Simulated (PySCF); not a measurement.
Order these species by their calculated properties.

Species are written as SMILES; each is one conformer at its optimised geometry, gas phase, non-relativistic unless stated. Electronic properties by PySCF.

Dipoles, sizes and rotational constants follow the conformer. The torsions of the flexible species, by atom-mapped SMILES:
- `[CH3:1][SiH2:2][c:3]1[cH:4][cH:5][c:6]([CH2:7][SiH3:8])[o:9]1`: C1–Si2–C3–C4 -12°, C5–C6–C7–Si8 -105°
- `[CH3:1][c:2]1[cH:3][cH:4][n+:5]([CH3:6])[cH:7][c:8]1[SH:9]`: H–S9–C8–C7 -1°
- `[CH:1]#[C:2][Si@:3]1([CH3:4])[CH2:5][C@H:6]([O:7][SiH3:8])[CH2:9]1`: C5–C6–O7–Si8 67°
- `[CH3:1][C@H:2]([Cl:3])[CH2:4][c:5]1[cH:6][n:7][s:8][cH:9]1`: C1–C2–C4–C5 -178°, C2–C4–C5–C6 85°
- `[CH:1]#[C:2]/[CH:3]=[CH:4]\[CH2:5][SiH2:6][CH2:7][O:8][SiH3:9]`: C3–C4–C5–Si6 -102°, C4–C5–Si6–C7 65°, C5–Si6–C7–O8 66°, Si6–C7–O8–Si9 -175°
- `[CH:1]#[C:2][P:3]([CH3:4])[Si:5]([CH3:6])([CH3:7])[CH3:8]`: C2–P3–Si5–C6 -72°
- `[CH2:1][CH2:2][CH:3]([F:4])[F:5]`: C1–C2–C3–F4 -172°
- `[CH3:1][CH2:2][c:3]1[s:4][n:5][c:6]([CH3:7])[c:8]1[Cl:9]`: C1–C2–C3–S4 2°
- `[O:1]=[CH:2][C@H:3]1[C@H:4]2[CH2:5][C@@H:6]12`: O1–C2–C3–C4 144°
- `[CH2:1]=[CH:2][C@H:3]([CH2:4][CH3:5])[CH2:6][S:7](=[O:8])(=[O:9])[Cl:10]`: C1–C2–C3–C4 -111°, C2–C3–C4–C5 -69°, C2–C3–C6–S7 -179°, C3–C6–S7–O8 -93°
- `[CH2:1]=[C:2]([CH2:3][CH3:4])[Si@@H:5]([PH3+:6])[S:7][CH3:8]`: C1–C2–C3–C4 116°, C1–C2–Si5–P6 -100°, C2–Si5–S7–C8 72°
- `[CH3:1][CH:2]([CH3:3])[C:4]#[C:5][Si@H:6]([CH3:7])[PH2:8]`: H–P8–Si6–C5 -48°, H–P8–Si6–C5 45°

**Question.** Rank by HOMO energy, highest first (PBE0/pcSseg-1 at GFN2-xTB geometries).
A. `c1(C[C@@H](Cl)C)csnc1`
B. `Sc1c[n+](ccc1C)C`
C. `C#C[Si@]1(C)C[C@H](O[SiH3])C1`
D. `c1(C[SiH3])oc([SiH2]C)cc1`

**Answer.** D (-6.21 eV), A (-7.45 eV), C (-7.60 eV), B (-11.10 eV).

**Question.** Rank by smallest rotational constant, highest first (GFN2-xTB).
A. `[CH2]CC(F)F` [radical]
B. `C(/C#C)=C/C[SiH2]CO[SiH3]`
C. `C#CP(C)[Si](C)(C)C`
D. `Cl/C=C\F`

**Answer.** D (3.017 GHz), A (2.896 GHz), C (0.907 GHz), B (0.596 GHz).

**Question.** Rank by dipole moment, lowest first (PBE0/pcSseg-1 at GFN2-xTB geometries).
A. `C#C[Si@]1(C)C[C@H](O[SiH3])C1`
B. `C=C[C@@H](CS(=O)(Cl)=O)CC`
C. `C#C/C=C\C[SiH2]CO[SiH3]`
D. `CCc1snc(C)c1Cl`
E. `O=C[C@H]1[C@H]2C[C@@H]12`
F. `C[C@H](Cl)Cc1cnsc1`

**Answer.** C (1.07 D), A (1.53 D), D (1.85 D), F (3.16 D), E (3.70 D), B (4.12 D).

**Question.** Rank by HOMO–LUMO gap, highest first (PBE0/pcSseg-1 at GFN2-xTB geometries).
A. `C#CP(C)[Si](C)(C)C`
B. `Cc1cc[n+](C)cc1S`
C. `C=C(CC)[Si@@H]([PH3+])SC`
D. `C[SiH2]c1ccc(C[SiH3])o1`
E. `P[Si@H](C#CC(C)C)C`

**Answer.** E (7.14 eV), A (6.52 eV), D (6.16 eV), C (5.74 eV), B (4.80 eV).

**Question.** By how much do the two ends of that ranking differ?

**Answer.** By 2.34 eV, between `CC(C)C#C[Si@H](C)P` and `Cc1cc[n+](C)cc1S`.

Time and hardware: 13 timed runs behind this (inputs of 6 to 22 atoms) took 5.4 s to 3.1 min of wall time each (median 54 s), on one thread of various Arm Neoverse and Intel Xeon processors (where recorded). Some hosts were shared, so the times are rough.
